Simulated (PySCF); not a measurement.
C5H6F3PSi.
Geometry (PBE0-D3(BJ)/def2-SVP, Å), atoms numbered from 1 in this order:
```xyz
16
C5H6F3PSi angstrom
C     -1.933   -1.731    0.390
C     -0.731   -1.127    0.375
C     -0.530    0.289    0.107
Si    -2.028    1.367   -0.309
P      0.898    1.194    0.074
C      2.256    0.088    0.565
F      2.093   -1.075    1.213
C      3.534    0.449    0.336
F      3.873    1.553   -0.268
F      4.570   -0.255    0.692
H     -2.870   -1.192    0.215
H     -2.018   -2.804    0.583
H      0.154   -1.737    0.563
H     -2.991    1.396    0.836
H     -1.549    2.752   -0.589
H     -2.746    0.831   -1.506
```

Computed with PySCF at PBE0/pcSseg-1, non-relativistic, on one gas-phase PBE0-D3(BJ)/def2-SVP geometry that isn't relaxed in the solvent. The solvent is an IEF-PCM continuum (van der Waals radii × 1.2). The model holds no explicit solvent molecules, cavitation or dispersion.

```csv
run,E − E(gas) (kcal/mol),HOMO (eV),HOMO–LUMO gap (eV),dipole (D)
gas,0.00,-6.74,4.09,0.88
P,-0.93,-6.68,4.09,1.01
Q,-2.06,-6.65,4.09,1.16
```

Question: The runs were made in acetone and benzene. Which run belongs to which solvent?

Answer: P = benzene, Q = acetone. The dielectric constants are 2.271 (benzene), 20.49 (acetone), and the energy falls further as ε rises. In this model the ground state sees the solvent through ε alone.

Question: How constant is the ratio of the lowering to (ε − 1)/(2ε + 1)?

Answer: 
```json
{"solvent": "benzene", "(ε − 1)/(2ε + 1)": "0.229", "E − E(gas) (kcal/mol)": "-0.93", "ratio (kcal/mol)": "-4.1", "polarisation term (kcal/mol)": "-0.96"}
{"solvent": "acetone", "(ε − 1)/(2ε + 1)": "0.464", "E − E(gas) (kcal/mol)": "-2.06", "ratio (kcal/mol)": "-4.4", "polarisation term (kcal/mol)": "-2.23"}
```

The ratio changes by +9.1 % in size from benzene to acetone. The polarisation term is half the interaction of the solute with the induced surface charges.

Hardware: one thread of an Arm Neoverse V1, no GPU, shared host with 32 logical CPUs at a one-minute load of 13. Cost: 43 s of wall time, 1.2 GiB resident at most. This is the whole shielding run at PBE0/pcSseg-1 in acetone, SCF included.
